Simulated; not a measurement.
Task: Species: Bk. Configuration: [Rn] 5f9 7s2. Calculated with a radial shooting solver on a logarithmic mesh with Libxc functionals: scalar-relativistic Kohn-Sham, PBEsol, spin-polarised, spherical densities, finite nucleus; open shells are filled with parallel spins first (spin-orbit coupling, left out, can overturn this in heavy ions); Fermi nuclear charge, rms radius 5.82 fm (estimated from 0.836 A^(1/3) + 0.57 fm). Some entries of the table are withheld. Estimate them.

| orbital | occ. | eigenvalue (eV) | <1/r> (bohr^-1) |
|---|---|---|---|
| 1s down | 1 | -132016.4 | 135.2 |
| 1s up | 1 | -132016.4 | 135.2 |
| 2s up | 1 | -25199.20 | 31.92 |
| 2s down | 1 | -25199.18 | 31.92 |
| 2p up | 3 | -20537.47 | 25.86 |
| 2p down | 3 | -20537.44 | 25.86 |
| 3s up | 1 | -6469.308 | 11.71 |
| 3s down | 1 | -6468.717 | 11.71 |
| 3p up | 3 | -5190.917 | 10.02 |
| 3p down | 3 | -5190.295 | 10.02 |
| 3d up | 5 | -4167.712 | 9.235 |
| 3d down | 5 | -4167.218 | 9.236 |
| 4s up | 1 | -1697.316 | 5.128 |
| 4s down | 1 | -1696.917 | 5.127 |
| 4p up | 3 | -1280.423 | 4.447 |
| 4p down | 3 | -1280.077 | 4.447 |
| 4d up | 5 | -891.2212 | 4.015 |
| 4d down | 5 | -890.8367 | 4.015 |
| 4f up | 7 | -490.1358 | 3.677 |
| 4f down | 7 | -489.5509 | 3.677 |
| 5s up | 1 | -385.3417 | 2.353 |
| 5s down | 1 | -383.4859 | 2.359 |
| 5p up | 3 | -253.1858 | 2.012 |
| 5p down | 3 | -250.8176 | 2.017 |
| 5d up | 5 | -122.4569 | 1.683 |
| 5d down | 5 | -119.6563 | 1.688 |
| 6s up | 1 | (1) | 0.9993 |
| 6s down | 1 | (2) | 0.9906 |
| 6p up | 3 | (3) | 0.7722 |
| 6p down | 3 | (4) | 0.7578 |
| 5f up | 7 | -4.7217 | 1.102 |
| 7s up | 1 | (5) | 0.3184 |
| 7s down | 1 | (6) | 0.3081 |
| 5f down | 2 | -2.0506 | 1.073 |

Result: 
(1) 6s up eigenvalue (eV): -55.4282
(2) 6s down eigenvalue (eV): -52.8158
(3) 6p up eigenvalue (eV): -24.5951
(4) 6p down eigenvalue (eV): -22.7175
(5) 7s up eigenvalue (eV): -4.0756
(6) 7s down eigenvalue (eV): -3.8251

Cost: the calculation behind this took 0.47 s of wall time on one thread of Arm Neoverse N1. The host was shared, so the time is rough.
